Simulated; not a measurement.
The numbers below are computed, except where a source is named.
Rg, 111 electrons, occupied as [Rn] 5f14 6d9.75 7s1.25 (fractional occupations, a model configuration).

Level of theory: scalar-relativistic Kohn-Sham, BLYP, spin-unpolarised, spherical densities, finite nucleus; Fermi nuclear charge, rms radius 6.05 fm (estimated from 0.836 A^(1/3) + 0.57 fm) (a radial shooting solver on a logarithmic mesh with Libxc functionals).

Energy parts (Ry):
| part | energy |
|---|---|
| total | -91565.5912 |
| kinetic | 120218.0594 |
| electron-nucleus | -243178.9112 |
| Hartree | 32740.1816 |
| exchange-correlation | -1344.9208 |

Orbitals (lengths in bohr, moments of r in powers of bohr; r(max) is where P^2 peaks):
orbital  occ.  eigenvalue (Ry)      <r^2>      <r^4>    r(max)
1s          2        -13780.53  0.0001453  6.595e-08  0.005403
2s          2        -2792.253   0.002114  8.078e-06   0.03492
2p          6        -2112.033   0.002181  9.640e-06   0.03224
3s          2        -745.9199    0.01374  0.0002873    0.1010
3p          6        -564.1999    0.01639  0.0004211    0.1092
3d         10        -451.5785    0.01399  0.0003393   0.09049
4s          2        -211.4042    0.06144   0.005375    0.2238
4p          6        -152.5861    0.07745   0.008658    0.2499
4d         10        -109.7301    0.08356    0.01054    0.2526
4f         14        -69.62852    0.07577   0.009658    0.2131
5s          2        -53.88530     0.2379    0.07845    0.4467
5p          6        -34.37034     0.3188     0.1429    0.5108
5d         10        -18.85401     0.4113     0.2479    0.5624
6s          2         -9.27311      1.007      1.424    0.8907
5f         14         -4.65476     0.6213     0.6558    0.6257
6p          6         -4.14289      1.608      3.795     1.084
7s       1.25         -0.61613      7.581      93.20     2.152
6d       9.75         -0.47623      4.093      32.73     1.442

The highest occupied level is 6d at -6.480 eV. Summed over all electrons, <r^2> = 79.01 bohr^2, which gives a Langevin (diamagnetic) susceptibility term of -62.6 x 10^-6 cm^3/mol. The electron density at the nucleus is 3.698e+07 e/bohr^3 (large components only). The density falls to 0.001 e/bohr^3 at r = 4.38 bohr.

Cost: the calculation behind this took 0.19 s (wall time) on one thread (processor not recorded).
